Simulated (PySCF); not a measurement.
C2H3O3, charge -1, singlet, geometry from GFN2-xTB (a state made from the parent by changing its charge) (in this run its highest filled SCF level lies above zero, so its values depend strongly on the basis, on diffuse functions most of all). Base run: PySCF with B3LYP/3-21G.

Here is a job for PySCF.
```python
from pyscf import gto, scf, dft

mol = gto.M(
    atom='''
C    -1.76589659   -0.11200047   -0.02743657
O    -0.53735807   -0.74233537   -0.16976307
C     0.66761693    0.10054869    0.02363803
O     1.68793855   -0.54610880   -0.12263381
O     0.45977678    1.27447752    0.29095665
H    -1.60536946    0.94715191    0.21412266
H    -2.34484808   -0.58188131    0.78119396
H    -2.34296257   -0.18482680   -0.96100357
''',
    basis='3-21g',
    charge=-1,
    verbose=4,
)

mf = dft.RKS(mol)
mf.xc = 'b3lyp'
mf.kernel()
```

The base run was repeated with changes; each row names its change, and settings that it needs were set with it.

```tsv
change	E (Eh)	HOMO (eV)	HOMO-LUMO gap (eV)
base	-302.03124	0.22	8.25
functional = mn15	-301.36261	-0.96	10.52
functional = o3lyp	-301.92257	0.77	7.54
functional = b3lyp5	-301.88204	0.32	8.24
functional = hf	-300.39911	-4.54	16.94
functional = pbe0; dispersion = d4	-301.71273	-0.21	9.02
functional = x3lyp	-301.91435	0.15	8.42
functional = m06	-301.94549	-0.10	8.86
functional = pbe0	-301.70835	-0.21	9.02
functional = b97-1	-301.94470	0.17	8.51
functional = camb3lyp	-301.91129	-1.52	11.43
functional = blyp	-301.95704	1.91	5.97
functional = m06l	-302.02593	1.27	6.89
```

Total energies compare only within one method and basis.
